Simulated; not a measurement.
Pa4+, 87 electrons, occupied as [Rn] 5f1. All-electron calculation, Dirac Kohn-Sham, exchange-only PBE, spin-unpolarised, spherical densities, finite nucleus; open shells fill j = l - 1/2 first; Fermi nuclear charge, rms radius 5.6995 fm. Program: a radial shooting solver on a logarithmic mesh with Libxc functionals.

Normalised radial functions P(r) = r R(r) (large component), r in bohr:

| r | 5p3/2 | 6p3/2 |
|---|---|---|
| 0.0007431 | 0.0016 | 0.0007 |
| 0.0008582 | 0.0022 | 0.0009 |
| 0.0009912 | 0.0028 | 0.0012 |
| 0.001154 | 0.0037 | 0.0016 |
| 0.001333 | 0.0048 | 0.0020 |
| 0.001551 | 0.0064 | 0.0027 |
| 0.001792 | 0.0083 | 0.0035 |
| 0.002069 | 0.0107 | 0.0045 |
| 0.002409 | 0.0140 | 0.0059 |
| 0.002782 | 0.0181 | 0.0076 |
| 0.003213 | 0.0233 | 0.0098 |
| 0.00374 | 0.0302 | 0.0127 |
| 0.004319 | 0.0386 | 0.0163 |
| 0.004988 | 0.0490 | 0.0207 |
| 0.005807 | 0.0628 | 0.0265 |
| 0.006707 | 0.0790 | 0.0333 |
| 0.007808 | 0.0998 | 0.0420 |
| 0.009017 | 0.1235 | 0.0520 |
| 0.01041 | 0.1514 | 0.0638 |
| 0.01212 | 0.1854 | 0.0781 |
| 0.014 | 0.2215 | 0.0933 |
| 0.01617 | 0.2605 | 0.1097 |
| 0.01882 | 0.3026 | 0.1274 |
| 0.02174 | 0.3403 | 0.1432 |
| 0.02511 | 0.3714 | 0.1562 |
| 0.02923 | 0.3907 | 0.1643 |
| 0.03376 | 0.3889 | 0.1633 |
| 0.0393 | 0.3574 | 0.1499 |
| 0.04538 | 0.2924 | 0.1223 |
| 0.05241 | 0.1893 | 0.0786 |
| 0.06102 | 0.0411 | 0.0159 |
| 0.07047 | -0.1264 | -0.0547 |
| 0.08138 | -0.2996 | -0.1274 |
| 0.09474 | -0.4547 | -0.1920 |
| 0.1094 | -0.5366 | -0.2251 |
| 0.1274 | -0.5151 | -0.2138 |
| 0.1471 | -0.3712 | -0.1504 |
| 0.1699 | -0.1149 | -0.0399 |
| 0.1978 | 0.2287 | 0.1057 |
| 0.2284 | 0.5416 | 0.2347 |
| 0.2638 | 0.7462 | 0.3124 |
| 0.3071 | 0.7560 | 0.3006 |
| 0.3546 | 0.5344 | 0.1876 |
| 0.4096 | 0.1203 | -0.0044 |
| 0.4768 | -0.4221 | -0.2362 |
| 0.5507 | -0.9043 | -0.4118 |
| 0.6411 | -1.2509 | -0.4792 |
| 0.7404 | -1.3587 | -0.3947 |
| 0.855 | -1.2576 | -0.1741 |
| 0.9954 | -0.9974 | 0.1510 |
| 1.15 | -0.6999 | 0.4692 |
| 1.328 | -0.4310 | 0.7239 |
| 1.546 | -0.2228 | 0.8698 |
| 1.785 | -0.1025 | 0.8754 |
| 2.061 | -0.0400 | 0.7715 |
| 2.4 | -0.0122 | 0.5915 |
| 2.771 | -0.0032 | 0.4067 |
| 3.226 | -0.0006 | 0.2389 |
| 3.726 | -0.0001 | 0.1245 |
| 4.303 | 0.0000 | 0.0550 |
| 5.01 | 0.0000 | 0.0189 |
| 5.786 | 0.0000 | 0.0055 |

5p3/2: eigenvalue -219.83 eV, 3 radial nodes at r = 0.0633, 0.179, 0.424 bohr, <r> = 0.790 bohr, 90 % of the charge inside 1.12 bohr. 6p3/2: eigenvalue -52.916 eV, 4 radial nodes at r = 0.0631, 0.177, 0.408, 0.930 bohr, <r> = 1.83 bohr, 90 % of the charge inside 2.61 bohr.

Run time: the calculation behind this took 0.2 s of wall time on one thread (processor not recorded).
